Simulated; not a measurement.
Reactions of `F[Si]1([SiH3])CC1`.

Calculated with an electronic-structure code (gas phase, PBE0-D4/def2-TZVP geometries, no zero-point term in ΔE). CCSD(T)/CBS adds triple-zeta CCSD(T) − MP2 to the extrapolated MP2 energy (def2 sets, frozen cores). This one scheme is used for every species, atoms too. For atomizations the MP2-based limit and the directly extrapolated one differ by several kJ/mol either way, and by 10 to 25 for some Ge, Se and Sn compounds, so smaller differences from it don't rank the levels. Functionals use def2-TZVPP. No spin–orbit coupling; open shells (•) take unrestricted orbitals. Spin–orbit coupling would lower the free atoms: a little for C, F, Si. Elements past krypton have def2 core potentials. Bonds to Br, Se, Sn are less sure, by a few kJ/mol each and by 10 to 20 or more in all where they break to atoms, as the def2 sets lack core-valence functions. Scalar relativity is left out up to krypton. Each species was taken in one conformer, which may not be the lowest.

```csv
reaction,ωB97X-V (kJ/mol),HF/CBS(def2) (kJ/mol),CCSD/CBS(def2) (kJ/mol)
`F[Si]1([SiH3])CC1` + NH₃ → `N[Si]1([SiH3])CC1` + H–F,84,97,81
`F[Si]1([SiH3])CC1` → 2 C• + F• + 7 H• + 2 Si•,4350,3247,4272
`F[Si]1([SiH3])CC1` → `FC1C[SiH2][SiH2]1`,148,163,159
`F[Si]1([SiH3])CC1` + `[OH][Sn]([F])([F])[F]` → `[F][Sn]([F])([F])[O][SiH3]` + `F[SiH]1CC1`,-88,-127,-98
`F[Si]1([SiH3])CC1` + H₂O → `O[Si]1([SiH3])CC1` + H–F,42,47,41
`F[Si]1([SiH3])CC1` + `FCC=[Se]` → `FC[Si]1(F)CC1` + `[SiH3]C=[Se]`,8,-2,1
`F[Si]1([SiH3])CC1` + H₂ → `F[SiH]1CC1` + SiH₄,-16,-48,-20
`F[Si]1([SiH3])CC1` + H₂ → `[SiH3][SiH]1CC1` + H–F,102,104,96
`F[Si]1([SiH3])CC1` + HBr → `F[Si]1(Br)CC1` + SiH₄,-86,-103,-90
`F[Si]1([SiH3])CC1` → `F[SiH2]/C=C/[SiH3]`,-26,-78,-43
```

(1) Give the CCSD(T)/CBS values in the same order. (Estimate.)

Largest T1 diagnostic: 0.015, for `[OH][Sn]([F])([F])[F]`.

Answers

(1) The calculation gave: 78, 4326, 157, -93, 40, 3, -14, 96, -89, -40 kJ/mol.

Wall-clock times of runs on species here (2 to 14 atoms): PBE0-D4/def2-TZVPP single point (19 runs), 0.05 to 4.7 s each; wB97X-V/def2-TZVPP single point (19 runs), 0.15 to 13 s each; PBE0-D4/def2-TZVP relaxation (19 runs), 0.15 to 88 s each; PBE0-D4/def2-TZVP vibrational analysis (16 runs), 0.15 s to 4.8 min each; CCSD(T)/def2-TZVPP single point (19 runs), 0.1 s to 16 min each. They ran on 2 to 8 threads of various AMD EPYC, Arm Neoverse and Intel Xeon processors (where recorded). Some hosts were shared, and the program was a development build.
